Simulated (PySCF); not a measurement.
PySCF was given this input:
```python
from pyscf import gto, scf, dft

mol = gto.M(
    atom='''
Te   -0.02122383    0.23920428    0.19464950
H    -1.21303197    0.89124975   -0.76397050
N     0.31748810   -1.44421518   -0.92654336
H     0.61110901   -1.21069033   -1.86544102
H    -0.51685472   -2.00967560   -1.00655884
''',
    basis='def2-svpd',
    ecp={'Te': 'def2-svpd'},
    verbose=4,
    max_memory=1800,
)

mf = dft.RKS(mol)
mf.xc = 'pbe'
mf = mf.density_fit(auxbasis='def2-universal-jkfit')
mf.kernel()
```

Problem. What does this run give for the Mulliken (on the basis functions themselves) charges in atom order, number of basis functions, HOMO-LUMO gap?

Solution. 
The Mulliken (on the basis functions themselves) charges in atom order is Te1 0.19, H2 0.03, N3 -0.17, H4 -0.02, H5 -0.02 and the number of basis functions is 79. The HOMO-LUMO gap is 3.15 eV.
